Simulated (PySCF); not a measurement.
CH4BF, SMILES CBF. Atoms are numbered in the order given.

```xyz
7

B     -0.2274    -0.4444     0.1408
H     -0.8995    -1.4168     0.3565
F      0.9482    -0.4030     0.7538
C     -0.6732     0.7152    -0.7910
H     -1.6183     1.1354    -0.4280
H     -0.8996     0.3217    -1.7885
H      0.0602     1.5177    -0.8825
```
Charge 0, spin multiplicity 1.

The structure is a stationary point at PBE0-D3(BJ)/def2-TZVP.

The numbers are results of M06-2X/def2-TZVPD (PySCF), not measurements.

Mulliken values depend strongly on the basis, most of all with diffuse functions as here. ESP charges are fitted to the potential on shells at 1.4 to 2.0 van der Waals radii. Atomic charges (e):

| atom | ESP fit | IAO | Mulliken | meta-Löwdin |
|---|---|---|---|---|
| B1 | 0.68 | 0.47 | 0.37 | … |
| H2 | -0.18 | -0.02 | -0.01 | -0.02 |
| F3 | -0.31 | -0.33 | -0.34 | … |
| C4 | -0.71 | -0.62 | -0.73 | -0.49 |
| H5 | 0.17 | 0.17 | 0.25 | … |
| H6 | 0.17 | 0.17 | 0.24 | … |
| H7 | 0.18 | 0.16 | 0.22 | … |

**Question.** Fill in the missing entries. (The exact figures need the calculation; the answer reports its results.)

**Answer.** 
- B1, meta-Löwdin: 0.41
- F3, meta-Löwdin: -0.30
- H5, meta-Löwdin: 0.14
- H6, meta-Löwdin: 0.14
- H7, meta-Löwdin: 0.12
